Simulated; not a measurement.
Steps of a relaxation of C2H7AlTe, SMILES `[CH3][AlH][CH2][TeH]` with RKS PBE-D4/def2-SVP.

```sh
$ dft run in.yaml --threads 4 --pin off --events-out ev --progress --plain --max-ram 10444MiB
```

```yaml
crystal:
  periodic: [false, false, false]
  atoms:
    - {symbol: C, position_ang: [-1.073600, 1.342900, -0.106300]}
    - {symbol: Al, position_ang: [0.581400, 0.523900, -0.673300]}
    - {symbol: C, position_ang: [1.215700, -1.080700, 0.281200]}
    - {symbol: Te, position_ang: [-0.109300, -2.656000, 0.118100]}
    - {symbol: H, position_ang: [-1.836800, 1.357000, -0.982000]}
    - {symbol: H, position_ang: [-1.550600, 0.854800, 0.744000]}
    - {symbol: H, position_ang: [-0.900000, 2.442400, 0.177000]}
    - {symbol: H, position_ang: [1.460800, 1.142900, -1.899200]}
    - {symbol: H, position_ang: [1.404500, -0.817900, 1.407800]}
    - {symbol: H, position_ang: [2.213600, -1.404700, -0.127000]}
    - {symbol: H, position_ang: [-1.340300, -1.761600, 1.080100]}
basis:
  gaussian: {orbitals: def2-SVP}
hamiltonian: {xc: pbe, dispersion: d4}
relax: {f_tol: 0.03, max_steps: 200}
```

Positions (Å) and forces (eV/Å) along the path, 11 of 12 steps:

```xyz
11
step=1 energy=-16066.9041 eV
C    -1.074    1.343   -0.106   -0.749    1.491   -1.115
Al    0.581    0.524   -0.673    0.341   -0.181   -0.372
C     1.216   -1.081    0.281    2.171    1.951    1.563
Te   -0.109   -2.656    0.118   -2.146   -0.579    0.598
H    -1.837    1.357   -0.982    0.855    0.036    1.051
H    -1.551    0.855    0.744   -0.303   -0.287    0.465
H    -0.900    2.442    0.177   -0.213   -0.948   -0.296
H     1.461    1.143   -1.899   -0.175   -0.143    0.190
H     1.405   -0.818    1.408   -0.182   -0.543   -1.471
H     2.214   -1.405   -0.127   -0.435   -0.018    0.190
H    -1.340   -1.762    1.080    0.836   -0.779   -0.802
11
step=2 energy=-16067.1433 eV
C    -1.085    1.378   -0.111   -0.367    0.523   -0.345
Al    0.577    0.528   -0.670    0.146   -0.198   -0.063
C     1.288   -1.023    0.329    0.585    0.560    0.718
Te   -0.199   -2.614    0.174    1.598   -1.314   -1.339
H    -1.832    1.386   -0.953    0.271   -0.027    0.306
H    -1.571    0.898    0.756   -0.072   -0.071    0.146
H    -0.920    2.459    0.143   -0.024   -0.307   -0.048
H     1.423    1.102   -1.913   -0.066   -0.067   -0.008
H     1.517   -0.827    1.419   -0.193   -0.234   -0.548
H     2.231   -1.432   -0.116   -0.370   -0.055    0.058
H    -1.364   -1.912    0.963   -1.509    1.190    1.123
11
step=4 energy=-16067.3406 eV
C    -1.094    1.396   -0.088   -0.093    0.133   -0.152
Al    0.543    0.477   -0.670   -0.029   -0.030   -0.008
C     1.332   -0.982    0.397    0.602   -0.072    0.185
Te   -0.089   -2.629    0.087   -0.216    0.086   -0.088
H    -1.848    1.408   -0.914    0.127    0.021    0.158
H    -1.574    0.938    0.798   -0.033   -0.018    0.066
H    -0.883    2.466    0.157   -0.024   -0.164   -0.050
H     1.308    0.966   -1.996   -0.035   -0.106   -0.018
H     1.491   -0.858    1.496   -0.017   -0.099   -0.321
H     2.270   -1.411   -0.060   -0.390    0.279    0.276
H    -1.390   -1.828    0.815    0.107   -0.031   -0.048
11
step=5 energy=-16067.3862 eV
C    -1.097    1.396   -0.067    0.044   -0.039    0.020
Al    0.531    0.457   -0.661   -0.071   -0.096   -0.151
C     1.368   -0.956    0.430    0.232   -0.071    0.117
Te   -0.072   -2.593    0.034   -0.109    0.206   -0.105
H    -1.845    1.431   -0.887   -0.007    0.010   -0.010
H    -1.585    0.934    0.816    0.024    0.023    0.005
H    -0.866    2.454    0.191   -0.007   -0.006    0.006
H     1.229    0.825   -2.067   -0.054   -0.069    0.084
H     1.477   -0.873    1.530    0.030   -0.023   -0.084
H     2.315   -1.362   -0.007   -0.221    0.122    0.145
H    -1.389   -1.770    0.710    0.139   -0.056   -0.028
11
step=6 energy=-16067.4266 eV
C    -1.101    1.385   -0.042    0.087   -0.210    0.041
Al    0.459    0.357   -0.698    0.168    0.115   -0.073
C     1.412   -0.918    0.481   -0.307    0.085   -0.023
Te   -0.046   -2.525   -0.067    0.068    0.163   -0.100
H    -1.865    1.475   -0.837   -0.118    0.025   -0.083
H    -1.591    0.935    0.849    0.052    0.043   -0.043
H    -0.804    2.420    0.228    0.045    0.029    0.015
H     1.145    0.662   -2.134   -0.137   -0.108    0.159
H     1.451   -0.861    1.582    0.007   -0.014    0.080
H     2.372   -1.296    0.083    0.063   -0.083   -0.036
H    -1.367   -1.692    0.575    0.071   -0.044    0.063
11
step=7 energy=-16067.4622 eV
C    -1.077    1.396   -0.046   -0.005    0.051   -0.009
Al    0.471    0.377   -0.712   -0.151   -0.049    0.023
C     1.381   -0.886    0.500    0.082    0.026   -0.130
Te   -0.021   -2.454   -0.252   -0.049    0.099    0.077
H    -1.869    1.501   -0.816   -0.013   -0.007   -0.005
H    -1.540    0.959    0.864    0.028   -0.012   -0.015
H    -0.758    2.427    0.219   -0.013    0.047    0.017
H     1.064    0.553   -2.184    0.087    0.020   -0.028
H     1.312   -0.879    1.603    0.027   -0.026    0.019
H     2.376   -1.249    0.173    0.023   -0.039    0.068
H    -1.273   -1.803    0.671   -0.016   -0.110   -0.019
11
step=8 energy=-16067.4538 eV rejected
C    -1.073    1.408   -0.048    0.049   -0.153    0.044
Al    0.458    0.377   -0.740   -0.038    0.010   -0.081
C     1.389   -0.863    0.479   -0.021   -0.138    0.283
Te   -0.002   -2.445   -0.272   -0.099    0.036   -0.029
H    -1.893    1.503   -0.788    0.009    0.041   -0.029
H    -1.496    0.949    0.869   -0.002    0.045    0.020
H    -0.739    2.432    0.218   -0.046    0.084    0.012
H     1.033    0.561   -2.219    0.084    0.001   -0.028
H     1.247   -0.870    1.579   -0.010    0.109   -0.044
H     2.386   -1.289    0.269    0.141    0.071   -0.167
H    -1.244   -1.820    0.673   -0.068   -0.107    0.021
11
step=9 energy=-16067.4704 eV
C    -1.077    1.404   -0.048    0.013    0.039   -0.002
Al    0.461    0.375   -0.720   -0.054    0.003   -0.009
C     1.389   -0.876    0.494   -0.057    0.037    0.004
Te   -0.022   -2.440   -0.251   -0.037   -0.017   -0.020
H    -1.875    1.507   -0.812   -0.013    0.002   -0.006
H    -1.532    0.963    0.864    0.014   -0.006   -0.002
H    -0.756    2.435    0.217   -0.016    0.009    0.001
H     1.077    0.556   -2.186    0.043    0.009   -0.008
H     1.314   -0.872    1.597    0.019    0.002    0.018
H     2.379   -1.259    0.183    0.076   -0.039   -0.001
H    -1.293   -1.849    0.681    0.012   -0.039    0.026
11
step=10 energy=-16067.4748 eV
C    -1.075    1.420   -0.055   -0.019    0.032   -0.008
Al    0.453    0.379   -0.730    0.001    0.005    0.012
C     1.377   -0.875    0.482    0.040    0.004    0.066
Te   -0.026   -2.443   -0.277   -0.118    0.045    0.069
H    -1.883    1.517   -0.810    0.008    0.004    0.012
H    -1.515    0.978    0.862   -0.006   -0.003    0.008
H    -0.754    2.454    0.205   -0.009   -0.011   -0.013
H     1.100    0.571   -2.180    0.016   -0.002   -0.039
H     1.291   -0.867    1.586   -0.021   -0.016   -0.015
H     2.375   -1.264    0.197    0.012    0.003   -0.026
H    -1.278   -1.928    0.737    0.096   -0.060   -0.067
11
step=11 energy=-16067.4766 eV
C    -1.075    1.432   -0.058   -0.017    0.031   -0.004
Al    0.451    0.383   -0.730   -0.004    0.009    0.027
C     1.376   -0.871    0.485    0.023   -0.034    0.051
Te   -0.028   -2.433   -0.295   -0.072    0.010    0.029
H    -1.888    1.525   -0.809    0.013   -0.004    0.010
H    -1.511    0.995    0.865   -0.002   -0.002   -0.002
H    -0.754    2.467    0.194   -0.003   -0.013   -0.011
H     1.105    0.564   -2.181    0.003   -0.003   -0.013
H     1.275   -0.886    1.588    0.012    0.021   -0.044
H     2.376   -1.258    0.199   -0.021    0.011    0.006
H    -1.262   -1.975    0.763    0.067   -0.025   -0.047
11
step=12 energy=-16067.4773 eV
C    -1.077    1.441   -0.059    0.001    0.003    0.009
Al    0.447    0.384   -0.724    0.012    0.008    0.003
C     1.375   -0.874    0.487    0.002   -0.023    0.004
Te   -0.029   -2.434   -0.306    0.012    0.011    0.006
H    -1.890    1.528   -0.810    0.008   -0.006   -0.001
H    -1.513    1.011    0.867   -0.001    0.005   -0.005
H    -0.755    2.478    0.184    0.000   -0.009   -0.007
H     1.106    0.560   -2.176   -0.011   -0.003    0.009
H     1.278   -0.889    1.590   -0.009   -0.006   -0.028
H     2.373   -1.261    0.199   -0.007    0.020    0.003
H    -1.249   -2.002    0.768   -0.008    0.000    0.007
```

It took 17 s on 4 threads of an Arm Neoverse V1 on a shared host, with 0.16 GiB of host memory at the peak.
